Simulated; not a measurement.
The numbers below are computed, except where a source is named.
Rg VI, configuration [Rn] 5f14 6d5 7p1 (not the ground configuration). Code: a radial shooting solver on a logarithmic mesh with Libxc functionals. Model: scalar-relativistic Kohn-Sham, PBE, spin-polarised, spherical densities, finite nucleus; open shells are filled with parallel spins first (spin-orbit coupling, left out, can overturn this in heavy ions); Fermi nuclear charge, rms radius 6.05 fm (estimated from 0.836 A^(1/3) + 0.57 fm).

Normalised radial functions P(r) = r R(r), r in bohr:

```
   r/bohr * 6s down, o 6p down, + 6d down (the largest magnitude, 1.28, reaches the edge; | marks zero, & curves that meet)
 0.001332                             &  *
  0.00182                             &   *
 0.002486                             &   *
 0.003396                             +o  *
 0.004603                             +o  *
 0.006288                             + o*
 0.008591                             +* o
  0.01164                            *+   o
  0.01591                         *   |+   o
  0.02173                       *     |+   o
  0.02945                       *     | + o
  0.04023                           * | o +
  0.05497                          o  |   *+
  0.07509                       o     |    +  *
   0.1018                        o    |  + *
    0.139                       *  +  | o
   0.1899                  *   +      |        o
   0.2574                        +    *    o
   0.3517                    o        |   +          *
   0.4804                 o           |       * +
   0.6511              *              |  o+
   0.8896  *                +         |                    o
    1.215          +*                 |                      o
     1.66           +           *     |            o
     2.25                   +        *|   o
    3.074                          +  *o
    4.199                            +&
    5.691                             &
    7.775                             &
```

6s down: eigenvalue -192.26 eV, 5 radial nodes at r = 0.0104, 0.0454, 0.119, 0.257, 0.536 bohr, <r> = 0.941 bohr, 90 % of the charge inside 1.32 bohr. 6p down: eigenvalue -120.07 eV, 4 radial nodes at r = 0.0459, 0.130, 0.291, 0.624 bohr, <r> = 1.16 bohr, 90 % of the charge inside 1.64 bohr. 6d down (empty): eigenvalue -64.337 eV, 3 radial nodes at r = 0.120, 0.305, 0.718 bohr, <r> = 1.53 bohr, 90 % of the charge inside 2.21 bohr.

Time and hardware: the run behind this took 0.44 s on one thread (processor not recorded).
